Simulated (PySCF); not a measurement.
Job file and geometry (Å, from GFN2-xTB) of an NMR shielding run on SMILES C=[C]([AlH][F])N1CCCC1, C$_{6}$H$_{11}$AlFN, GIAO PBE0/pcSseg-1 NMR shielding, non-relativistic, gas phase (PySCF 2.14.0, density-fitted response routines); density fitting, a coarse starting grid and PySCF grid level 2 are the driver's defaults:

```
$ OMP_NUM_THREADS=1 python probes_run.py task.json out

{"job": {"kind": "nmr", "xc": "PBE0", "basis": "pcSseg-1"}, "charge": 0, "multiplicity": 1}
C     -2.211471    -1.046307     0.597328
C     -1.425687    -0.201612    -0.102153
Al    -2.631238     1.020464    -1.086277
F     -2.209523     2.225365    -2.137847
N     -0.065681    -0.250543    -0.141041
C      0.729814    -1.048221     0.770217
C      2.166197    -0.612760     0.486938
C      1.999315     0.851871     0.083649
C      0.712318     0.816144    -0.738933
H     -3.284094    -0.918632     0.528350
H     -1.860608    -1.850588     1.222997
H     -4.136152     0.857644    -0.880821
H      0.449600    -0.835310     1.812771
H      0.572311    -2.115826     0.587396
H      2.572869    -1.184345    -0.348358
H      2.816942    -0.744317     1.349123
H      1.860170     1.467948     0.973169
H      2.847130     1.235496    -0.479810
H      0.931512     0.580066    -1.790076
H      0.161125     1.764143    -0.709659
```

Q: Write the output of this run.

A: 
```
coarse grid: 17112 points
cycle   1  E = -631.5597794538  dE =  1.063e+00  |g| = 7.094e-01  |ddm| = 4.035e+00
cycle   2  E = -631.4487620426  dE =  1.110e-01  |g| = 1.104e+00  |ddm| = 1.269e+00
cycle   3  E = -631.6598200680  dE = -2.111e-01  |g| = 9.395e-02  |ddm| = 7.776e-01
cycle   4  E = -631.6613628457  dE = -1.543e-03  |g| = 4.685e-02  |ddm| = 1.291e-01
cycle   5  E = -631.6618649548  dE = -5.021e-04  |g| = 1.394e-02  |ddm| = 5.302e-02
cycle   6  E = -631.6619012218  dE = -3.627e-05  |g| = 5.920e-03  |ddm| = 1.643e-02
cycle   7  E = -631.6619095594  dE = -8.338e-06  |g| = 6.846e-04  |ddm| = 5.551e-03
final grid: 160832 points
cycle   8  E = -631.7204976828  dE = -5.077e-05  |g| = 8.335e-03  |ddm| = 3.057e-02
cycle   9  E = -631.7204883410  dE =  9.342e-06  |g| = 1.036e-02  |ddm| = 1.768e-02
cycle  10  E = -631.7205161211  dE = -2.778e-05  |g| = 1.043e-03  |ddm| = 1.017e-02
cycle  11  E = -631.7205162940  dE = -1.729e-07  |g| = 4.297e-04  |ddm| = 1.093e-03
cycle  12  E = -631.7205163326  dE = -3.856e-08  |g| = 1.092e-04  |ddm| = 4.404e-04
cycle  13  E = -631.7205163350  dE = -2.466e-09  |g| = 4.301e-05  |ddm| = 1.328e-04
cycle  14  E = -631.7205163354  dE = -3.856e-10  |g| = 4.871e-06  |ddm| = 3.578e-05
converged SCF energy = -631.7205163354

GIAO shielding tensors (ppm)
atom      isotropic    diamagn.    paramagn.     s11        s22        s33       span
  0 C       82.167     253.941    -171.774    -12.431     88.726    170.207    182.638
  1 C       26.194     248.551    -222.357    -53.546     -3.839    135.969    189.515
  2 Al     403.148     795.008    -391.860    356.295    369.797    483.352    127.057
  3 F      302.516     470.232    -167.716    203.547    333.350    370.651    167.104
  4 N      160.909     330.624    -169.715    100.734    131.882    250.110    149.376
  5 C      137.963     245.058    -107.095    118.706    131.354    163.829     45.124
  6 C      156.872     250.827     -93.954    133.669    166.893    170.055     36.386
  7 C      157.713     250.307     -92.594    137.462    166.528    169.148     31.686
  8 C      127.052     245.670    -118.619     88.797    127.990    164.368     75.570
  9 H       27.487      30.459      -2.973     24.929     26.067     31.464      6.535
 10 H       26.789      31.922      -5.133     24.050     24.639     31.678      7.627
 11 H       27.400      28.879      -1.479     23.308     25.712     33.181      9.873
 12 H       28.898      31.687      -2.788     24.662     27.205     34.828     10.166
 13 H       28.507      30.879      -2.372     23.941     27.032     34.547     10.606
 14 H       29.742      30.830      -1.088     25.236     27.474     36.516     11.281
 15 H       29.686      29.503       0.183     25.176     26.849     37.034     11.858
 16 H       29.973      31.258      -1.284     25.565     28.063     36.292     10.727
 17 H       29.941      29.513       0.427     25.397     27.098     37.327     11.930
 18 H       27.938      31.164      -3.225     23.399     26.527     33.889     10.491
 19 H       28.322      32.140      -3.818     23.251     28.293     33.423     10.172
```

Size and cost of the density-fitted run: 215 basis functions, 97 s wall time on 1 thread of an AMD EPYC, shared host; peak memory 1 GiB.
